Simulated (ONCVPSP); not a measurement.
**Building the ONCV potential for einsteinium (LDA (Perdew-Wang 92), fully relativistic).**

The input file (ONCVPSP 4.0.1):

```
# ATOM AND REFERENCE CONFIGURATION
# atsym  z   nc   nv     iexc    psfile
  Es 99.00   14    3  -001012      upf
#
#   n    l    f
    1    0    2.00
    2    0    2.00
    2    1    6.00
    3    0    2.00
    3    1    6.00
    3    2   10.00
    4    0    2.00
    4    1    6.00
    4    2   10.00
    4    3   14.00
    5    0    2.00
    5    1    6.00
    5    2   10.00
    6    0    2.00
    5    3   11.00
    6    1    6.00
    7    0    2.00
#
# PSEUDOPOTENTIAL AND OPTIMIZATION
# lmax
    3
#
#   l,   rc,      ep,       ncon, nbas, qcut
    0    2.60    0.00    4    8    2.20
    1    2.10    0.00    4    8    6.10
    2    2.10    0.28    4    9    4.20
    3    1.25    0.00    5    8   15.70
#
# LOCAL POTENTIAL
# lloc, lpopt,  rc(5),   dvloc0
    3    5    1.25    0.00
#
# VANDERBILT-KLEINMAN-BYLANDER PROJECTORs
# l, nproj, debl
    0    2    3.90
    1    2    1.80
    2    2    3.00
    3    0    2.50
#
# MODEL CORE CHARGE
# icmod, fcfact, rcfact
    3    3.00    1.50
#
# LOG DERIVATIVE ANALYSIS
# epsh1, epsh2, depsh
   -2.00    5.00    0.02
#
# OUTPUT GRID
# rlmax, drl
    6.00    0.01
#
# TEST CONFIGURATIONS
# ncnf
    4
# nvcnf
#   n    l    f
    3
    5    3   11.00
    6    1    6.00
    7    0    1.00
#
    3
    5    3   11.00
    6    1    6.00
    7    0    0.00
#
    3
    5    3   10.00
    6    1    6.00
    7    0    0.00
#
    3
    5    3   10.00
    6    1    6.00
    7    0    2.00
#
```

Command:

```bash
oncvpspr.x < Es.dat > Es.out
```

Output (shortened: citation, most of the input echo, consistency checks and plot data are left out):

```
ONCVPSP  (Optimized Norm-Conservinng Vanderbilt PSeudopotential)
relativistic version 4.0.1

#   n    l    f        energy (Ha)
    1    0    2.00    -5.1034314D+03
    2    0    2.00    -9.8067194D+02
    2    1    6.00    -7.4347729D+02    -9.4750606D+02
    3    0    2.00    -2.5313247D+02
    3    1    6.00    -1.9020520D+02    -2.3812138D+02
    3    2   10.00    -1.5798932D+02    -1.6725701D+02
    4    0    2.00    -6.7091661D+01
    4    1    6.00    -4.7246661D+01    -6.0204323D+01
    4    2   10.00    -3.4239924D+01    -3.6549116D+01
    4    3   14.00    -1.9491862D+01    -2.0129242D+01
    5    0    2.00    -1.5347525D+01
    5    1    6.00    -9.1813968D+00    -1.2528378D+01
    5    2   10.00    -4.6104142D+00    -5.1053516D+00
    6    0    2.00    -2.1352021D+00
    5    3   11.00    -1.3914649D-01    -2.0473399D-01
    6    1    6.00    -7.9710278D-01    -1.3055927D+00
    7    0    2.00    -1.5552065D-01

Reference configufation results
  iterations    35
  all-electron total energy (Ha)   -3.39904143D+04

Begin loop to  construct optimized pseudo wave functions
and semi-local pseudopoentials for all angular momenta

   Wellstate for l =  0  n = 10 kap= -1
     eigenvalue =   3.7445
     asymptotic potential =   4.2445
     half-point radius =  4.5568

Calculating optimized projector #   1

 for l=   0

    Fraction of norm inside rc  0.168223
    Optimizing pswf for qcut=   2.20 a_B^-1,  ecut=   2.42 Ha
    Residual kinetic energy error=  7.04D-04 Ha
 ERROR pspot:  first pseudo wave function has node,          program will stop
 ERROR pspot: try changing psp parameters for this l
```

The run stopped because the optimised pseudo-wave of the first projector has a node, so the radial equation cannot be inverted for a potential.

The run took about 0.8 s on one core of a shared server CPU.
